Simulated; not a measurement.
Input and output for C$_{3}$H$_{7}$F$_{2}$Ga (`C[CH](C)[Ga]([F])[F]`).

```yaml
crystal:
  periodic: [false, false, false]
  atoms:
    - {symbol: C, position_ang: [-0.664678, -0.239196, 1.168447]}
    - {symbol: C, position_ang: [0.284163, 0.154617, 0.213377]}
    - {symbol: C, position_ang: [0.907169, -0.935494, -0.411289]}
    - {symbol: Ga, position_ang: [-0.428228, 1.292104, -0.994194]}
    - {symbol: F, position_ang: [0.071578, 1.447891, -2.517887]}
    - {symbol: F, position_ang: [-1.646142, 2.303363, -0.694268]}
    - {symbol: H, position_ang: [-0.225662, -0.803090, 1.878724]}
    - {symbol: H, position_ang: [-1.395018, -0.795580, 0.757681]}
    - {symbol: H, position_ang: [-1.098866, 0.544620, 1.622163]}
    - {symbol: H, position_ang: [0.991123, 0.709154, 0.673440]}
    - {symbol: H, position_ang: [0.241434, -1.519041, -0.888627]}
    - {symbol: H, position_ang: [1.367376, -1.510440, 0.276363]}
    - {symbol: H, position_ang: [1.595751, -0.648927, -1.083920]}
basis:
  gaussian: {orbitals: def2-TZVPD, final_grid: {core_spheres: 20, valence_spheres: 16, degree: 47}}
magnetization: {spin_polarized: true, initial_magnetization: 0}
hamiltonian: {xc: {name: B2GP-PLYP}}
```

```sh
$ dft run in.yaml --threads 4 --pin off --events-out ev --progress --plain --max-ram 11315MiB
```

It prints (some lines left out):

```
Functional definition: B2GP-PLYP
2073 factors; integrals over basis functions are off by at most 7.9e-4 eV
mean field evaluation 1: about -60996.5596 eV, gradient 5.1e1 eV
mean field evaluation 2: about -60996.6315 eV, gradient 5.1e1 eV
mean field evaluation 4: about -61005.8265 eV, gradient 4.7e0 eV
mean field evaluation 8: about -61005.8876 eV, gradient 4.1e-1 eV
mean field evaluation 16: about -61005.8881 eV, gradient 1.1e-4 eV
mean field -61005.88806302 eV, -2241.9250350398 hartree, gradient 8.5e-6 eV, S^2 0.000000; 0 other end points of the search recorded, 0 dependent functions left out
14 core orbitals not correlated: weight in the atoms' cores, before any rotation towards them, 1.000 or more for the frozen orbitals, at most 0.000 for the correlated occupied ones
reference -61005.88820965 eV, -2241.9250404285 hartree; 23, 23 occupied and 271, 271 virtual orbitals, 2073 factors
second order -38.54467620 eV of doubles, -0.00000000 eV of singles
Total energy: -61019.76429308 eV, -2242.4349770890 hartree
```

Hardware: 4 threads of an Arm Neoverse V1 on a shared host. Wall time 28 s, peak host memory 1.6 GiB.
